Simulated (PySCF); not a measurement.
The aim was a calculation of F4Nb, charge +1, singlet, at a GFN2-xTB geometry (such geometries of metal compounds can be far from the true shape) (the multiplicity is a formal guess) (core potentials on Nb) with HF/def2-SVP (PySCF).

Input for PySCF:
```python
from pyscf import gto, scf

mol = gto.Mole()
mol.atom = '''
    Nb    0.000000    0.000000    0.000000
    F     1.172470    0.826554   -1.022711
    F     0.841746   -1.105257    1.083367
    F    -1.122575   -0.908216   -1.009347
    F    -0.891640    1.186919    0.948691
'''
mol.basis = 'def2-svp'
mol.ecp = {'Nb': 'def2-svp'}
mol.charge = 1
mol.spin = 1
mol.verbose = 4
mol.build()

mf = scf.RHF(mol)
mf.kernel()
mf.analyze()
```

What the program printed (banner, timings and long lists left out):

```
Traceback (most recent call last):
  File "input.py", line 16, in <module>
  File "site-packages/pyscf/gto/mole.py", line 2604, in build
  File "site-packages/pyscf/gto/mole.py", line 2392, in nelec
RuntimeError: Electron number 48 and spin 1 are not consistent
Note mol.spin = 2S = Nalpha - Nbeta, not 2S+1
```

**Question.** What went wrong, and how is it mended?

**Answer.** spin was given the multiplicity 2S+1, but PySCF reads 2S. The program stops before any SCF cycle: `RuntimeError: Electron number 48 and spin 1 are not consistent`. Mend: spin=0.
```diff
 mol.charge = 1
-mol.spin = 1
+mol.spin = 0
 mol.build()
```
The mended run converges to -453.70327 Eh.
